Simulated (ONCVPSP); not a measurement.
Configuration tests for Li (Z = 3) (ONCV)

Li (Z = 3), optimised norm-conserving Vanderbilt (ONCV), made with ONCVPSP 4.0.1 (PBE, scalar-relativistic). Core none, reference 1s2 2p1. Waves: 1s: rc 0.60 bohr, ncon 3, nbas 7, qcut 20.1 1/bohr, 2 projectors, debl 0.7 Ha; 2p: rc 4.00 bohr, ncon 3, nbas 7, qcut 1.6 1/bohr, 2 projectors, debl 1.7 Ha. Local part: polynomial inside 0.55 bohr (lpopt 5, dvloc0 0 Ha). Core correction: none.

In the s channel the program set the typed energies aside and used -1.961, 0.250 Ha.

Energies are relative to the spin-unpolarised reference configuration 1s2 2p1; without spin polarisation the order of configurations can differ from experiment. Not all tests gave a result: 1 of 4 tests not solved or not reliable.

```csv
valence configuration,charge,ΔE all-electron (eV),error AE − PS (meV)
1s2 2s1 2p0,0,-1.787,-28
1s2 2p0,+1,3.509,+46
1s2 2s0.5 2p0,+0.5,0.262,+1.5
```

Timing: the ONCVPSP run behind this took 2.7 s of wall time on one thread (processor not recorded).
